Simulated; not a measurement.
Values are calculated unless marked as measured or tabulated.
Sn3+, 47 electrons, occupied as [Kr] 4d10 5s1 (the NIST ground configuration). Level of theory: scalar-relativistic Kohn-Sham, r2SCAN, spin-polarised, spherical densities, finite nucleus; open shells are filled with parallel spins first (spin-orbit coupling, left out, can overturn this in heavy ions); meta-GGA in the generalised Kohn-Sham scheme; Fermi nuclear charge, rms radius 4.6519 fm (a radial shooting solver on a logarithmic mesh with Libxc functionals).

Local quantities along the radius. ELF = 1/(1 + alpha^2) is the electron localisation function; alpha = (tau - tau_W)/tau_unif compares the Pauli kinetic energy density with that of the uniform gas (summed over spins). tau is taken from the large components.

r (bohr),ELF,alpha
0.001154,0.999,0.02305
0.001333,0.999,0.02307
0.001527,0.999,0.02323
0.001764,0.999,0.02357
0.002021,0.999,0.02406
0.002334,0.999,0.02479
0.002674,0.999,0.02573
0.003088,0.999,0.02702
0.003538,0.999,0.02860
0.004086,0.999,0.03075
0.004681,0.999,0.03335
0.005407,0.999,0.03690
0.006194,0.998,0.04126
0.007154,0.998,0.04734
0.008196,0.997,0.05500
0.009465,0.996,0.06603
0.01084,0.994,0.08050
0.01252,0.990,0.1023
0.01435,0.983,0.1323
0.01657,0.969,0.1798
0.01898,0.942,0.2483
0.02175,0.889,0.3527
0.02512,0.786,0.5220
0.02878,0.637,0.7546
0.03324,0.467,1.068
0.03808,0.354,1.350
0.04397,0.315,1.476
0.05038,0.354,1.351
0.05818,0.467,1.069
0.06666,0.601,0.8152
0.07698,0.710,0.6397
0.0882,0.755,0.5695
0.1019,0.737,0.5971
0.1167,0.645,0.7425
0.1348,0.474,1.053
0.1544,0.340,1.393
0.1783,0.323,1.449
0.2043,0.435,1.139
0.2359,0.615,0.7904
0.2703,0.732,0.6046
0.3122,0.769,0.5483
0.3577,0.715,0.6315
0.4098,0.523,0.9557
0.4732,0.249,1.737
0.5422,0.184,2.105
0.6262,0.366,1.316
0.7174,0.641,0.7490
0.8285,0.761,0.5603
0.9492,0.763,0.5571
1.096,0.697,0.6600
1.256,0.577,0.8563
1.45,0.417,1.183
1.662,0.291,1.560
1.919,0.226,1.853
2.199,0.226,1.851
2.539,0.276,1.621
2.909,0.337,1.402
3.36,0.373,1.295
3.849,0.351,1.360
4.445,0.253,1.716
5.093,0.124,2.658
5.882,0.037,5.069

On this mesh the ELF has minima near r = 0.044, 0.18, 0.54, 1.9 bohr, which separate the shells, and maxima near 0.088 (0.76), 0.31 (0.77), 0.95 (0.76), 3.4 (0.37).

The calculation behind this took 0.19 s of wall time on one thread (processor not recorded).
